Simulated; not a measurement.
Effect of the nuclear size on neutral californium, [Rn] 5f10 7s2. Method: Dirac Kohn-Sham, BLYP, spin-unpolarised, spherical densities, finite nucleus; open shells are shared between the two j in proportion to 2j + 1; Fermi nuclear charge, rms radius 5.84 fm; computed with a radial shooting solver on a logarithmic mesh with Libxc functionals. The rms radius is varied about that value; shifts are against it.

\begin{tabular}{lrrrrrrrrr}
rms radius (fm) & total energy shift (eV) & density at nucleus (e/bohr^3) & 1s1/2 shift (meV) & 2s1/2 shift (meV) & 6s1/2 shift (meV) & 6p1/2 shift (meV) & 7s1/2 shift (meV) & 5f7/2 shift (meV) & 7p1/2 (empty) shift (meV) \\ \hline
5.0371 & -169 & 1.134e+07 & -64200 & -11600 & -38.1 & 0.061 & -1.74 & 5.33 & 0.977 \\
5.6565 & -40.0 & 1.05e+07 & -15200 & -2730 & -9.00 & 0.012 & -0.411 & 1.26 & 0.231 \\
5.8435 & 0 & 1.028e+07 & 0.000 & 0.000 & 0.000 & 0.000 & 0.000 & 0.000 & 0.000 \\
6.0246 & 39.2 & 1.008e+07 & 14900 & 2670 & 8.81 & -0.011 & 0.402 & -1.23 & -0.226 \\
6.9596 & 248 & 9.158e+06 & 94000 & 16900 & 55.6 & -0.048 & 2.54 & -7.80 & -1.43 \\
\end{tabular}

Slopes of the eigenvalues against <r^2> in GHz/fm^2, as finite differences over the two radii next to the reference (eigenvalue slopes, not the field-shift constants of lines): 1s1/2 1690000, 2s1/2 304000, 6s1/2 1000, 7s1/2 45.7, 5f7/2 -140, 7p1/2 (empty) -25.7.

Cost: 5 timed runs behind this took 0.31 to 0.33 s of wall time each (median 0.31 s), on one thread (processor not recorded).
